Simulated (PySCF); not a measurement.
C3H12GaN, charge -1, doublet, at the geometry of the source list (a state made from the parent by changing its charge; the spin is typed, not shown lowest) (in this run its highest filled SCF level lies above zero, so its values depend strongly on the basis, on diffuse functions most of all); PBE0/3-21G (PySCF).

The PySCF input:
```python
from pyscf import gto, scf, dft

mol = gto.Mole()
mol.atom = '''
    Ga   -0.28290000    0.13530000    0.23250000
    C     0.05570000    2.12290000   -0.08770000
    H     0.91000000    2.30420000   -0.74560000
    H     0.25980000    2.65030000    0.84830000
    H    -0.80720000    2.61490000   -0.54500000
    C     0.40490000   -0.70470000    1.96040000
    H     0.92140000    0.02460000    2.59360000
    H     1.10090000   -1.53050000    1.78490000
    H    -0.41880000   -1.11050000    2.55620000
    C    -1.85070000   -0.75650000   -0.72350000
    H    -2.60780000   -0.02440000   -1.01830000
    H    -2.35230000   -1.48810000   -0.08350000
    H    -1.54990000   -1.28340000   -1.63300000
    N     1.36130000   -0.64680000   -1.12510000
    H     1.46940000   -1.65140000   -1.01160000
    H     2.24800000   -0.20080000   -0.90400000
    H     1.13830000   -0.45510000   -2.09850000
'''
mol.basis = '3-21g'
mol.charge = -1
mol.spin = 1
mol.verbose = 4
mol.build()

mf = dft.UKS(mol)
mf.xc = 'pbe0'
mf.init_guess = '1e'
mf.kernel()
```

It wrote (shortened):

```
PySCF version 2.14.0

[INPUT] verbose = 4
[INPUT] num. atoms = 17
[INPUT] num. electrons = 69
[INPUT] charge = -1
[INPUT] spin (= nelec alpha-beta = 2S) = 1
[INPUT] symmetry False subgroup None
[INPUT] Mole.unit = angstrom
[INPUT] Symbol           X                Y                Z      unit          X                Y                Z       unit  Magmom
[INPUT]  1 Ga    -0.282900000000   0.135300000000   0.232500000000 AA   -0.534603520639   0.255679944654   0.439361323961 Bohr   0.0
[INPUT]  2 C      0.055700000000   2.122900000000  -0.087700000000 AA    0.105257745138   4.011699589839  -0.165728981124 Bohr   0.0
[INPUT]  3 H      0.910000000000   2.304200000000  -0.745600000000 AA    1.719650773354   4.354306936223  -1.408979798476 Bohr   0.0
[INPUT]  4 H      0.259800000000   2.650300000000   0.848300000000 AA    0.490950847162   5.008341147935   1.603054671469 Bohr   0.0
[INPUT]  5 H     -0.807200000000   2.614900000000  -0.545000000000 AA   -1.525386927749   4.941444843125  -1.029900737888 Bohr   0.0
[INPUT]  6 C      0.404900000000  -0.704700000000   1.960400000000 AA    0.765150107836  -1.331689999981   3.704619094597 Bohr   0.0
[INPUT]  7 H      0.921400000000   0.024600000000   2.593600000000 AA    1.741193651174   0.046487262664   4.901193676672 Bohr   0.0
[INPUT]  8 H      1.100900000000  -1.530500000000   1.784900000000 AA    2.080399490534  -2.892225833647   3.372972159736 Bohr   0.0
[INPUT]  9 H     -0.418800000000  -1.110500000000   2.556200000000 AA   -0.791417300968  -2.098540861330   4.830517919613 Bohr   0.0
[INPUT] 10 C     -1.850700000000  -0.756500000000  -0.723500000000 AA   -3.497316138733  -1.429577813233  -1.367216851123 Bohr   0.0
[INPUT] 11 H     -2.607800000000  -0.024400000000  -1.018300000000 AA   -4.928027787641  -0.046109317439  -1.924308112645 Bohr   0.0
[INPUT] 12 H     -2.352300000000  -1.488100000000  -0.083500000000 AA   -4.445202762814  -2.812101445965  -0.157792131401 Bohr   0.0
[INPUT] 13 H     -1.549900000000  -1.283400000000  -1.633000000000 AA   -2.928886520463  -2.425274508267  -3.085922761415 Bohr   0.0
[INPUT] 14 N      1.361300000000  -0.646800000000  -1.125100000000 AA    2.572484173370  -1.222274857369  -2.126130862748 Bohr   0.0
[INPUT] 15 H      1.469400000000  -1.651400000000  -1.011600000000 AA    2.776763567436  -3.120693722107  -1.911646947610 Bohr   0.0
[INPUT] 16 H      2.248000000000  -0.200800000000  -0.904000000000 AA    4.248104328022  -0.379457005813  -1.708312416607 Bohr   0.0
[INPUT] 17 H      1.138300000000  -0.455100000000  -2.098500000000 AA    2.151075247592  -0.860014359290  -3.965590272400 Bohr   0.0

nuclear repulsion = 384.756239499578
number of shells = 54
number of NR pGTOs = 150
number of NR cGTOs = 82
basis = 3-21g
ecp = {}

******** <class 'pyscf.dft.uks.UKS'> ********
method = UKS
initial guess = 1e
damping factor = 0
level_shift factor = 0
DIIS = <class 'pyscf.scf.diis.CDIIS'>
diis_start_cycle = 1
diis_space = 8
diis_damp = 0
SCF conv_tol = 1e-09
SCF conv_tol_grad = None
SCF max_cycles = 50
direct_scf = True
direct_scf_tol = 1e-13
number electrons alpha = 35  beta = 34
XC library pyscf.dft.libxc version 7.1.2
    S. Lehtola, C. Steigemann, M. J. T. Oliveira, and M. A. L. Marques,  SoftwareX 7, 1–5 (2018)
XC functionals = pbe0
    C. Adamo and V. Barone,  J. Chem. Phys. 110, 6158 (1999)
    M. Ernzerhof and G. E. Scuseria,  J. Chem. Phys. 110, 5029 (1999)
radial grids:
    Treutler-Ahlrichs [JCP 102, 346 (1995); DOI:10.1063/1.469408] (M4) radial grids

becke partition: Becke, JCP 88, 2547 (1988); DOI:10.1063/1.454033
pruning grids: <function nwchem_prune>
grids dens level: 3
symmetrized grids: False
atomic radii adjust function: <function treutler_atomic_radii_adjust>
small_rho_cutoff = 0
Set gradient conv threshold to 3.16228e-05
Initial guess from hcore.

tot grids = 194856
init E= -2058.12703200316
cycle= 1 E= -2000.09495010541  delta_E=   58  |g|= 6.72  |ddm|= 46.9
cycle= 2 E= -2056.05004273369  delta_E=  -56  |g|= 5.09  |ddm|= 46.8
cycle= 3 E= -2060.0708783255  delta_E= -4.02  |g|= 4.58  |ddm|= 10.5
cycle= 4 E= -2074.39002833807  delta_E= -14.3  |g|=  3.2  |ddm|= 13.6
cycle= 5 E= -2088.35721520231  delta_E=  -14  |g|= 1.62  |ddm|= 10.4
cycle= 6 E= -2089.8795680149  delta_E= -1.52  |g|= 0.677  |ddm|= 4.29
cycle= 7 E= -2090.07416656981  delta_E= -0.195  |g|= 0.485  |ddm|= 3.81
cycle= 8 E= -2090.16647845507  delta_E= -0.0923  |g|= 0.224  |ddm|= 4.52
cycle= 9 E= -2090.20264471621  delta_E= -0.0362  |g|= 0.128  |ddm|= 1.46
cycle= 10 E= -2090.21658657331  delta_E= -0.0139  |g|= 0.0342  |ddm|= 0.749
cycle= 11 E= -2090.21900765299  delta_E= -0.00242  |g|= 0.0182  |ddm|= 0.655
cycle= 12 E= -2090.21946754001  delta_E= -0.00046  |g|= 0.0144  |ddm|= 0.284
cycle= 13 E= -2090.21966149583  delta_E= -0.000194  |g|= 0.00962  |ddm|= 0.105
cycle= 14 E= -2090.21980784163  delta_E= -0.000146  |g|= 0.0017  |ddm|= 0.154
cycle= 15 E= -2090.21981333981  delta_E= -5.5e-06  |g|= 0.000566  |ddm|= 0.037
cycle= 16 E= -2090.2198138706  delta_E= -5.31e-07  |g|= 0.000104  |ddm|= 0.00896
cycle= 17 E= -2090.21981389026  delta_E= -1.97e-08  |g|= 3.51e-05  |ddm|= 0.00177
cycle= 18 E= -2090.21981389335  delta_E= -3.09e-09  |g|= 1.4e-05  |ddm|= 0.000625
cycle= 19 E= -2090.2198138937  delta_E= -3.47e-10  |g|= 6.35e-06  |ddm|= 0.000181
Extra cycle  E= -2090.21981389379  delta_E= -9.05e-11  |g|= 5.57e-06  |ddm|= 9.98e-05
converged SCF energy = -2090.21981389379  <S^2> = 0.75187956  2S+1 = 2.0018787
```
